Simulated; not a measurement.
Ligand-field states of [Ni(MeOH)6]2+ (C₆H₂₄NiO₆²⁺) at its PBE-D4/def2-SVP geometry (relaxed as a triplet).

```xyz
37

Ni   -0.057    0.150    0.282
O    -1.014   -1.256   -0.905
C    -1.420   -0.997   -2.275
H    -1.693   -1.817   -0.482
H    -1.683   -1.952   -2.770
H    -0.551   -0.552   -2.790
H    -2.279   -0.298   -2.315
O     0.963    1.346    1.669
C     2.388    1.617    1.653
H     0.493    2.152    1.963
H     2.651    2.383    0.893
H     2.896    0.663    1.424
H     2.719    1.968    2.651
O    -0.958    1.751   -0.685
C    -0.532    2.544   -1.820
H    -1.555    2.279   -0.120
H    -1.415    2.899   -2.387
H     0.069    1.883   -2.468
H     0.079    3.413   -1.499
O     0.819   -1.367    1.394
C     0.609   -2.800    1.377
H     1.113   -1.086    2.282
H     1.525   -3.322    1.716
H     0.401   -3.084    0.331
H    -0.246   -3.091    2.023
O     1.470    0.144   -1.120
C     2.243   -1.042   -1.445
H     2.066    0.918   -1.143
H     2.821   -0.864   -2.373
H     1.521   -1.858   -1.622
H     2.925   -1.317   -0.617
O    -1.664    0.405    1.601
C    -3.041    0.048    1.319
H    -1.480    0.228    2.545
H    -3.216   -1.040    1.446
H    -3.245    0.346    0.275
H    -3.723    0.605    1.992
```

CASSCF(8,5) on the Ni 3d shell in def2-SVP, averaged with equal weights over 10 triplets and 15 singlets, then SC-NEVPT2; no spin–orbit coupling. The space holds no ligand orbitals and no second d shell, so covalent complexes are described poorly.

Problem. Estimate the states' energies above the lowest.

Solution. 
```json
{"state": "triplet 1", "CASSCF (eV)": "0.00", "NEVPT2 (eV)": "0.00"}
{"state": "triplet 2", "CASSCF (eV)": "0.78", "NEVPT2 (eV)": "1.01"}
{"state": "triplet 3", "CASSCF (eV)": "0.79", "NEVPT2 (eV)": "1.01"}
{"state": "triplet 4", "CASSCF (eV)": "0.81", "NEVPT2 (eV)": "1.05"}
{"state": "triplet 5", "CASSCF (eV)": "1.36", "NEVPT2 (eV)": "1.72"}
{"state": "triplet 6", "CASSCF (eV)": "1.37", "NEVPT2 (eV)": "1.74"}
{"state": "triplet 7", "CASSCF (eV)": "1.40", "NEVPT2 (eV)": "1.77"}
{"state": "triplet 8", "CASSCF (eV)": "3.34", "NEVPT2 (eV)": "3.35"}
{"state": "triplet 9", "CASSCF (eV)": "3.41", "NEVPT2 (eV)": "3.42"}
{"state": "triplet 10", "CASSCF (eV)": "3.42", "NEVPT2 (eV)": "3.43"}
{"state": "singlet 1", "CASSCF (eV)": "2.30", "NEVPT2 (eV)": "2.11"}
{"state": "singlet 2", "CASSCF (eV)": "2.30", "NEVPT2 (eV)": "2.11"}
{"state": "singlet 3", "CASSCF (eV)": "2.97", "NEVPT2 (eV)": "3.01"}
{"state": "singlet 4", "CASSCF (eV)": "3.00", "NEVPT2 (eV)": "3.04"}
{"state": "singlet 5", "CASSCF (eV)": "3.00", "NEVPT2 (eV)": "3.04"}
{"state": "singlet 6", "CASSCF (eV)": "3.62", "NEVPT2 (eV)": "3.50"}
{"state": "singlet 7", "CASSCF (eV)": "3.85", "NEVPT2 (eV)": "3.86"}
{"state": "singlet 8", "CASSCF (eV)": "3.86", "NEVPT2 (eV)": "3.86"}
{"state": "singlet 9", "CASSCF (eV)": "3.92", "NEVPT2 (eV)": "3.94"}
{"state": "singlet 10", "CASSCF (eV)": "4.32", "NEVPT2 (eV)": "4.50"}
{"state": "singlet 11", "CASSCF (eV)": "4.37", "NEVPT2 (eV)": "4.56"}
{"state": "singlet 12", "CASSCF (eV)": "4.43", "NEVPT2 (eV)": "4.61"}
{"state": "singlet 13", "CASSCF (eV)": "4.45", "NEVPT2 (eV)": "4.64"}
{"state": "singlet 14", "CASSCF (eV)": "4.48", "NEVPT2 (eV)": "4.67"}
{"state": "singlet 15", "CASSCF (eV)": "8.70", "NEVPT2 (eV)": "8.19"}
```
The lowest NEVPT2 state is a triplet. Hardware: 2 threads of AMD EPYC 7R13 on a shared host and a share (18 GiB) of an NVIDIA H100 80GB HBM3. Wall time 8 min, peak host memory 3 GiB.
